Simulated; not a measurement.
Ionisation ladder of gold, from Au XLV to Au LXVI. Each ion is in the ground configuration listed by NIST, and IE = E(next ion) - E(this ion). Calculated with a radial shooting solver on a logarithmic mesh with Libxc functionals: scalar-relativistic Kohn-Sham, BLYP, spin-polarised, spherical densities, finite nucleus; open shells are filled with parallel spins first (spin-orbit coupling, left out, can overturn this in heavy ions); Fermi nuclear charge, rms radius 5.4371 fm.

Au XLV: configuration [Ar] 3d10 4s2 4p5; E (hartree) -17711.7712; IE, Delta-SCF (eV) 2360.7; -e(HOMO) (eV) 2332.9; HOMO 4p down; <r> HOMO (bohr) 0.376; IE, NIST (eV) 2320; kind theory; error (eV) +40.7
Au XLVI: configuration [Ar] 3d10 4s2 4p4; E (hartree) -17625.0187; IE, Delta-SCF (eV) 2418.7; -e(HOMO) (eV) 2391.2; HOMO 4p down; <r> HOMO (bohr) 0.374; IE, NIST (eV) 2383; kind theory; error (eV) +35.7
Au XLVII: configuration [Ar] 3d10 4s2 4p3; E (hartree) -17536.1348; IE, Delta-SCF (eV) 2493.6; -e(HOMO) (eV) 2464.8; HOMO 4p up; <r> HOMO (bohr) 0.372; IE, NIST (eV) 2443; kind theory; error (eV) +50.6
Au XLVIII: configuration [Ar] 3d10 4s2 4p2; E (hartree) -17444.4982; IE, Delta-SCF (eV) 2553.7; -e(HOMO) (eV) 2525.1; HOMO 4p up; <r> HOMO (bohr) 0.370; IE, NIST (eV) 2640; kind theory; error (eV) -86.3
Au XLIX: configuration [Ar] 3d10 4s2 4p1; E (hartree) -17350.6524; IE, Delta-SCF (eV) 2613.0; -e(HOMO) (eV) 2584.9; HOMO 4p up; <r> HOMO (bohr) 0.368; IE, NIST (eV) 2708; kind theory; error (eV) -95.0
Au L: configuration [Ar] 3d10 4s2; E (hartree) -17254.6259; IE, Delta-SCF (eV) 2885.1; -e(HOMO) (eV) 2857.2; HOMO 4s; <r> HOMO (bohr) 0.357; IE, NIST (eV) 2870; kind theory; error (eV) +15.1
Au LI: configuration [Ar] 3d10 4s1; E (hartree) -17148.5986; IE, Delta-SCF (eV) 2953.4; -e(HOMO) (eV) 2924.7; HOMO 4s up; <r> HOMO (bohr) 0.355; IE, NIST (eV) 2941; kind semi-emp.; error (eV) +12.4
Au LII: configuration [Ar] 3d10; E (hartree) -17040.0630; IE, Delta-SCF (eV) 4919.0; -e(HOMO) (eV) 4852.9; HOMO 3d; <r> HOMO (bohr) 0.162; IE, NIST (eV) 4888; kind exp.; error (eV) +31.0
Au LIII: configuration [Ar] 3d9; E (hartree) -16859.2926; IE, Delta-SCF (eV) 5057.3; -e(HOMO) (eV) 4990.7; HOMO 3d down; <r> HOMO (bohr) 0.161; IE, NIST (eV) 5013; kind theory; error (eV) +44.3
Au LIV: configuration [Ar] 3d8; E (hartree) -16673.4415; IE, Delta-SCF (eV) 5196.5; -e(HOMO) (eV) 5129.5; HOMO 3d down; <r> HOMO (bohr) 0.160; IE, NIST (eV) 5156; kind theory; error (eV) +40.5
Au LV: configuration [Ar] 3d7; E (hartree) -16482.4740; IE, Delta-SCF (eV) 5336.6; -e(HOMO) (eV) 5269.1; HOMO 3d down; <r> HOMO (bohr) 0.159; IE, NIST (eV) 5307; kind theory; error (eV) +29.6
Au LVI: configuration [Ar] 3d6; E (hartree) -16286.3591; IE, Delta-SCF (eV) 5477.3; -e(HOMO) (eV) 5409.6; HOMO 3d down; <r> HOMO (bohr) 0.158; IE, NIST (eV) 5452; kind theory; error (eV) +25.3
Au LVII: configuration [Ar] 3d5; E (hartree) -16085.0737; IE, Delta-SCF (eV) 5659.1; -e(HOMO) (eV) 5589.0; HOMO 3d up; <r> HOMO (bohr) 0.156; IE, NIST (eV) 5594; kind theory; error (eV) +65.1
Au LVIII: configuration [Ar] 3d4; E (hartree) -15877.1048; IE, Delta-SCF (eV) 5805.5; -e(HOMO) (eV) 5734.9; HOMO 3d up; <r> HOMO (bohr) 0.155; IE, NIST (eV) 5846; kind theory; error (eV) -40.5
Au LIX: configuration [Ar] 3d3; E (hartree) -15663.7572; IE, Delta-SCF (eV) 5952.8; -e(HOMO) (eV) 5881.7; HOMO 3d up; <r> HOMO (bohr) 0.154; IE, NIST (eV) 5994; kind theory; error (eV) -41.2
Au LX: configuration [Ar] 3d2; E (hartree) -15444.9971; IE, Delta-SCF (eV) 6100.8; -e(HOMO) (eV) 6029.4; HOMO 3d up; <r> HOMO (bohr) 0.153; IE, NIST (eV) 6156; kind theory; error (eV) -55.2
Au LXI: configuration [Ar] 3d1; E (hartree) -15220.7963; IE, Delta-SCF (eV) 6249.4; -e(HOMO) (eV) 6177.8; HOMO 3d up; <r> HOMO (bohr) 0.152; IE, NIST (eV) 6305; kind theory; error (eV) -55.6
Au LXII: configuration [Ar]; E (hartree) -14991.1359; IE, Delta-SCF (eV) 6867.6; -e(HOMO) (eV) 6806.1; HOMO 3p; <r> HOMO (bohr) 0.171; IE, NIST (eV) 6724; kind theory; error (eV) +143.6
Au LXIII: configuration [Ne] 3s2 3p5; E (hartree) -14738.7563; IE, Delta-SCF (eV) 6998.1; -e(HOMO) (eV) 6937.0; HOMO 3p down; <r> HOMO (bohr) 0.170; IE, NIST (eV) 6854; kind theory; error (eV) +144.1
Au LXIV: configuration [Ne] 3s2 3p4; E (hartree) -14481.5803; IE, Delta-SCF (eV) 7126.8; -e(HOMO) (eV) 7066.7; HOMO 3p down; <r> HOMO (bohr) 0.169; IE, NIST (eV) 6997; kind theory; error (eV) +129.8
Au LXV: configuration [Ne] 3s2 3p3; E (hartree) -14219.6755; IE, Delta-SCF (eV) 7296.5; -e(HOMO) (eV) 7232.9; HOMO 3p up; <r> HOMO (bohr) 0.168; IE, NIST (eV) 7130; kind theory; error (eV) +166.5
Au LXVI: configuration [Ne] 3s2 3p2; E (hartree) -13951.5356; IE, Delta-SCF (eV) 7430.2; -e(HOMO) (eV) 7366.9; HOMO 3p up; <r> HOMO (bohr) 0.168; IE, NIST (eV) 7760; kind theory; error (eV) -329.8

Reference values: NIST Atomic Spectra Database (exp. = measured, semi-emp. = semi-empirical, theory = theoretical value adopted there). The ionisation energy per charge of the ion left behind rises most, in proportion, at Au LII ([Ar] 3d10), from 57.910 to 94.596 eV. Open shells are spherical and high-spin; term and fine-structure splittings are not resolved. Spin-orbit splitting is averaged out at the scalar-relativistic level.

Timing: 23 timed runs behind this needed 0.13 to 0.22 s of wall time each (median 0.15 s), on one thread (processor not recorded).
